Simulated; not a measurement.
Species: H3BFSi, SMILES `F[B-][SiH3]` (charge -1, multiplicity 3).

Give a relaxed geometry from B3LYP-D3(BJ)/def2-SVPD.

Several could match; the one computed here: the end point of this relaxation (other conformers can exist; outside a Z-matrix the atoms follow the SMILES, hydrogens last).
Z-matrix (Å, degrees):
```
Si
H 1 1.5085
H 1 1.5376 2 102.75
H 1 1.5376 2 102.75 3 102.20
B 1 1.9596 2 109.84 4 128.90
F 5 1.3990 1 128.57 2 180.00
```
